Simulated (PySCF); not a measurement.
C$_{6}$H$_{14}$B, charge +1, singlet, at the geometry of the source list (a state made from the parent by changing its charge). Base run: DF-PBE0/STO-3G in PySCF.

Input for PySCF:
```python
from pyscf import gto, scf, dft

mol = gto.M(
    atom='''
C    -1.156500    1.727400    0.338100
C    -1.164100    1.343300   -0.968900
B     0.077700    0.208200   -0.116500
C    -0.430500   -1.165400    0.363400
C    -1.909800   -1.551000    0.264100
C     1.540000    0.641700   -0.360400
C     2.630500   -0.280800    0.201000
H    -0.561900    2.562100    0.681200
H    -1.838100    1.303900    1.062400
H    -0.625000    1.911000   -1.714300
H    -1.906600    0.650700   -1.343400
H     0.163000   -1.961400   -0.102500
H    -0.132400   -1.244400    1.422400
H    -2.210900   -1.649600   -0.776800
H    -2.075000   -2.513600    0.741400
H    -2.561200   -0.827900    0.748100
H     1.707300    0.705700   -1.446100
H     1.735000    1.664100   -0.019200
H     3.613800    0.111400   -0.038700
H     2.548800   -0.355900    1.279900
H     2.555600   -1.279300   -0.215400
''',
    basis='sto-3g',
    charge=1,
    spin=0,
    verbose=4,
)

mf = dft.RKS(mol)
mf.xc = 'pbe0'
mf = mf.density_fit(auxbasis='def2-universal-jkfit')
mf.kernel()
mf.analyze()
```

Variants of this job, named by their change:

| change | basis functions | E (Eh) | HOMO (eV) | HOMO-LUMO gap (eV) | core-seconds (rough) |
|---|---|---|---|---|---|
| base | 49 | -258.21987 | -12.71 | 5.23 | 10 |
| basis = LANL2DZ | 91 | -261.23809 | -13.39 | 4.89 | 20 |
| basis = 6-31G | 91 | -261.21715 | -13.36 | 4.90 | 20 |
| basis = pcseg-0 | 91 | -260.61044 | -13.65 | 4.83 | 20 |
| basis = 3-21G | 91 | -259.86077 | -13.41 | 4.86 | 20 |
| basis = 6-31G* | 126 | -261.27350 | -13.31 | 4.90 | 20 |
| basis = pcseg-1 | 168 | -261.21840 | -13.46 | 4.87 | 30 |
| basis = def2-SVP | 168 | -261.08866 | -13.40 | 4.85 | 30 |
| basis = cc-pVDZ | 168 | -261.28755 | -13.33 | 4.88 | 30 |
| basis = 6-31G** | 168 | -261.29450 | -13.29 | 4.88 | 30 |
| basis = 6-311G** | 210 | -261.34153 | -13.39 | 4.90 | 30 |
| basis = 6-311++G** | 252 | -261.34267 | -13.39 | 4.91 | 50 |
| basis = def2-SVPD | 252 | -261.10206 | -13.41 | 4.88 | 40 |

Totals compare only among sets that treat the same electrons; sets with core potentials leave the core out.
